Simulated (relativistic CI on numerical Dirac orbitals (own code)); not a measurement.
Sensitivity of the levels of Bh⁵³⁺ to α and to the nuclear radius

Method of calculation: Dirac-Coulomb-Breit CI, orbitals from a KLI potential per configuration, derivatives by finite differences, unscaled Slater integrals, QED left out (own radial code, finite nucleus).

Configuration list (outside the closed core [Ar] 3d10 4p6 4d10): 4s2 4f8, 4s 4f9, 4f10. Levels of other configurations are missing.

With x = (α/α₀)² − 1 an excitation energy changes as ω = ω₀ + qx; K = 2q/ω₀ is the relative enhancement. Terms are leading LS components, so labels can repeat. The field-shift factor is F = δν/δ⟨r²⟩ for the transition from the lowest level.

Lowest level 4s2 4f8 5G_6.

| Level | ω₀ (cm⁻¹) | q (cm⁻¹) | F (GHz/fm²) |
| --- | --- | --- | --- |
| 4s2 4f8 3F_4 | 15897 | -1504 | 0.273 |
| 4s2 4f8 3P_2 | 71149 | 11380 | 5.92 |
| 4s2 4f8 3P_0 | 149541 | 53310 | 19 |
| 4s2 4f8 7F_5 | 205598 | 241600 | 64.3 |
| 4s2 4f8 7F_6 | 210335 | 225800 | 61.2 |
| 4s2 4f8 7F_3 | 223240 | 242200 | 65.2 |
| 4s2 4f8 5D_4 | 246765 | 226000 | 63.1 |
| 4s2 4f8 3M_10 | 249626 | 212400 | 61.7 |
| 4s2 4f8 5D_1 | 256811 | 253700 | 69.3 |
| 4s2 4f8 3I_7 | 258541 | 220000 | 63 |
| 4s2 4f8 3K_8 | 277363 | 220200 | 64.4 |
| 4s2 4f8 3G_5 | 283301 | 227000 | 65.6 |
| 4s2 4f8 3L_9 | 286404 | 217600 | 64.6 |

At this charge energies of transitions that change n are usually good to better than 1 %, and those within a shell (Δn = 0) to a few per cent.

(1) Which transition from the lowest level has the largest |K|?

Answers

(1) 4s2 4f8 7F_5 at 205598 cm⁻¹, K = 2.35.
